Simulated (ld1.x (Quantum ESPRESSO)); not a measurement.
**PBE ultrasoft dataset for Nd (Z = 60), non-relativistic all-electron reference.**

ld1.x (Quantum ESPRESSO) 7.5 input, shortened:

```
&input
   title='Nd', zed=60., rel=0, dft='PBE', iswitch=3,
   config='[Xe] 4f4 5d0 6s1.75 6p0.25'
 /
 &inputp
   pseudotype=3, tm=.true., lloc=-2, rcloc=2.35,
   nlcc=.true., rcore=0.85,
   which_augfun='PSQ', rmatch_augfun_nc=.true.
 /
8
6S  1  0   1.75   0.00  2.70  3.65  0.0
6S  1  0   0.00   0.45  2.70  3.65  0.0
5P  2  1   6.00   0.00  2.70  2.95  0.0
6P  3  1   0.25   0.00  2.70  2.95  0.0
5D  3  2   0.00   0.00  2.25  2.80  0.0
5D  3  2   0.00   0.45  2.25  2.80  0.0
4F  4  3   4.00   0.00  1.20  1.70  0.0
4F  4  3   0.00   0.85  1.20  1.70  0.0
 &test
   configts(1)='4f4 5p6 5d0 6s1.75 6p0.25'
 /
```

Does this generation succeed?

No. ld1.x (Quantum ESPRESSO) 7.5 stopped with "chargeps: negative rho": the pseudo-density turned negative during the self-consistent test, most likely because a state had been found with a wrong node count and its wave set to zero before. Before that it printed "Warning: n=1, l=0 expected 0 nodes, found 1".

Time and hardware: the run behind this lasted 0.42 s of wall time on one thread (processor not recorded).
